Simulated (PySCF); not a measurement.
Molecule: C₄H₅, charge -1, multiplicity 1. It need not be the lowest isomer of its formula. Whether it binds its extra electron was not tested at this geometry. 
Structure (B3LYP-D3(BJ)/def2-TZVP (unnamed code) minimum search):
SMILES: [CH2-]C1=CC1
```xyz
9

C      1.5674     0.1923    -0.2424
C      0.2554     0.0805     0.0900
C     -0.9120     0.4379     0.7225
C     -0.9717    -0.6559    -0.3329
H      2.0462    -0.5330    -0.8922
H      2.1970     0.9755     0.1731
H     -1.4221     1.3961     0.6929
H     -1.1654    -1.6904    -0.0245
H     -1.2909    -0.4766    -1.3724
```
Charge -1, spin multiplicity 1.

Dispersion corrections to the total energy (kcal/mol) from the dftd3 and dftd4 libraries through PySCF: D3(BJ) without and D4 with the three-body term, each with the damping fitted for the functional named.

| functional | D3(BJ) | D4 |
|---|---|---|
| BHLYP | -4.55 | -4.48 |
| PW6B95 | [?] | -3.60 |
| LC-wPBE | [?] | -4.51 |
| PBE0 | [?] | -3.40 |
| PBE | -3.49 | -4.09 |
| B2GP-PLYP | -1.97 | -1.68 |
| TPSSh | -3.93 | -5.03 |

**Question.** Complete the blanks.

**Answer.** 
- PW6B95, D3(BJ): -1.59
- LC-wPBE, D3(BJ): -3.13
- PBE0, D3(BJ): -2.94
